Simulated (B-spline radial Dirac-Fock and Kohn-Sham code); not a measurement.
# X-ray lines that fill the L1 vacancy in Sg²⁺

System: the Sg²⁺ ion, configuration 1s2 2s2 2p6 3s2 3p6 3d10 4s2 4p6 4d10 4f14 5s2 5p6 5d10 5f14 6s2 6p6 6d3 7s1 (predicted ground configuration).

Input file task.json (cfg lists n, l and occupation; rrms is the nuclear radius in fm):

```json
{"items": [{
  "Z": 106,
  "q": 2,
  "cfg": [[1, 0, 2], [2, 0, 2], [2, 1, 6], [3, 0, 2], [3, 1, 6], [3, 2, 10], [4, 0, 2], [4, 1, 6], [4, 2, 10], [4, 3, 14], [5, 0, 2], [5, 1, 6], [5, 2, 10], [5, 3, 14], [6, 0, 2], [6, 1, 6], [6, 2, 3], [7, 0, 1]],
  "A": 269,
  "rrms": 5.9666,
  "do": ["binding", "quiet", "decay"],
  "holes": ["K", "L1", "L2", "L3", "M1", "M2", "M3", "M4", "M5", "N1", "N2", "N3", "N4", "N5", "N6", "N7"]
}]}
```

Command: `python xray_run.py task.json out`

These are calculated numbers from a radial B-spline solver; the model is independent-particle radiative and Coulomb Auger rates from relativistic LDA hole-state orbitals, with Dirac-Fock energies.

```
       line  multipole  energy (eV)  rate (s⁻¹)  share (%)
      L1-L3         E1       8901.4    9.91e+14       12.5
Lβ4 (L1-M2)         E1      24566.9    2.96e+15       37.2
Lβ3 (L1-M3)         E1      26458.8    1.57e+15       19.8
      L1-M4         E2      27183.0    1.84e+14       2.32
      L1-M5         E2      27524.6    2.70e+14       3.40
Lγ2 (L1-N2)         E1      30599.1    8.28e+14       10.4
Lγ3 (L1-N3)         E1      31129.9    5.61e+14       7.05
      L1-N4         E2      31479.4    3.53e+13      0.444
      L1-N5         E2      31570.0    5.70e+13      0.717
      L1-N6         E3      32031.0    9.76e+11     0.0123
      L1-N7         E3      32056.3    1.16e+12     0.0146
      L1-O2         E1      32314.6    2.31e+14       2.90
Lγ4 (L1-O3)         E1      32456.7    1.61e+14       2.03
      L1-O4         E2      32600.6    7.72e+12     0.0971
      L1-O5         E2      32621.7    1.26e+13      0.159
      L1-P2         E1      32758.3    4.46e+13      0.561
      L1-P3         E1      32784.7    2.79e+13      0.350
```

The listed lines hold 100.0 % of the radiative rate. The radiative width is 5.23 eV in the length form and 5.29 eV in the velocity form; the two differ because the transition energies are not eigenvalue differences of the potential that gave the orbitals.
